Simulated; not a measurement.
Values are calculated unless marked as measured or tabulated.
Sg14+, 92 electrons, occupied as [Rn] 5f6 (the NIST ground configuration). Level of theory: non-relativistic Kohn-Sham, RPBE, spin-polarised, spherical densities, point nucleus; open shells are filled with parallel spins first (spin-orbit coupling, left out, can overturn this in heavy ions); relativity is left out, which matters for an element this heavy (a radial shooting solver on a logarithmic mesh with Libxc functionals).

Radial electron density D(r) = 4 pi r^2 rho(r):

| r (bohr) | D(r) (e/bohr) | spin D(r) |
|---|---|---|
| 0.0004736 | 2.203 | -0.00000108 |
| 0.000547 | 2.893 | -0.00000142 |
| 0.0006267 | 3.733 | -0.00000183 |
| 0.0007237 | 4.878 | -0.00000240 |
| 0.0008358 | 6.353 | -0.00000312 |
| 0.0009653 | 8.244 | -0.00000405 |
| 0.001106 | 10.50 | -0.00000517 |
| 0.001277 | 13.51 | -0.00000665 |
| 0.001475 | 17.28 | -0.00000851 |
| 0.001703 | 21.96 | -0.0000108 |
| 0.001952 | 27.35 | -0.0000135 |
| 0.002254 | 34.22 | -0.0000169 |
| 0.002603 | 42.39 | -0.0000211 |
| 0.003006 | 51.92 | -0.0000260 |
| 0.003444 | 62.15 | -0.0000313 |
| 0.003977 | 74.09 | -0.0000379 |
| 0.004593 | 86.85 | -0.0000453 |
| 0.005305 | 99.86 | -0.0000537 |
| 0.006078 | 111.7 | -0.0000629 |
| 0.007019 | 122.8 | -0.0000744 |
| 0.008106 | 131.5 | -0.0000891 |
| 0.009362 | 136.9 | -0.000109 |
| 0.01073 | 138.6 | -0.000138 |
| 0.01239 | 137.2 | -0.000184 |
| 0.01431 | 133.7 | -0.000256 |
| 0.01652 | 130.4 | -0.000365 |
| 0.01893 | 130.2 | -0.000511 |
| 0.02186 | 135.5 | -0.000699 |
| 0.02525 | 147.8 | -0.000847 |
| 0.02916 | 165.6 | -0.000696 |
| 0.0334 | 183.6 | 0.000355 |
| 0.03858 | 198.1 | 0.00408 |
| 0.04455 | 202.8 | 0.0143 |
| 0.05145 | 196.8 | 0.0393 |
| 0.05895 | 186.1 | 0.0904 |
| 0.06808 | 178.2 | 0.199 |
| 0.07862 | 181.1 | 0.405 |
| 0.0908 | 193.3 | 0.757 |
| 0.104 | 203.0 | 1.26 |
| 0.1201 | 198.5 | 1.98 |
| 0.1387 | 177.1 | 2.79 |
| 0.1602 | 152.8 | 3.46 |
| 0.1836 | 143.8 | 3.67 |
| 0.212 | 151.9 | 3.17 |
| 0.2448 | 159.8 | 1.96 |
| 0.2828 | 146.2 | 0.569 |
| 0.324 | 113.1 | -0.0479 |
| 0.3741 | 77.09 | 0.898 |
| 0.4321 | 59.80 | 3.66 |
| 0.499 | 59.64 | 7.30 |
| 0.5717 | 60.19 | 10.1 |
| 0.6603 | 51.41 | 10.9 |
| 0.7625 | 36.89 | 9.52 |
| 0.8806 | 25.20 | 6.74 |
| 1.009 | 18.93 | 4.00 |
| 1.165 | 14.32 | 1.82 |
| 1.346 | 9.358 | 0.597 |
| 1.554 | 4.693 | 0.116 |
| 1.78 | 1.831 | 0.00205 |
| 2.056 | 0.4842 | -0.00810 |
| 2.375 | 0.08515 | -0.00266 |
| 2.743 | 0.009414 | -0.000412 |
| 3.142 | 0.0007311 | -0.0000401 |

D(r) has 5 maxima, at r = 0.0108, 0.0438, 0.108, 0.245, 0.545 bohr, and minima at 0.0179, 0.0709, 0.184, 0.461 bohr, inside which lie 1.89, 11.41, 31.42, 62.23 electrons.

Time and hardware: the run behind this took 0.33 s (wall time) on one thread of Arm Neoverse N1. The host was shared with other jobs, which can slow a run.
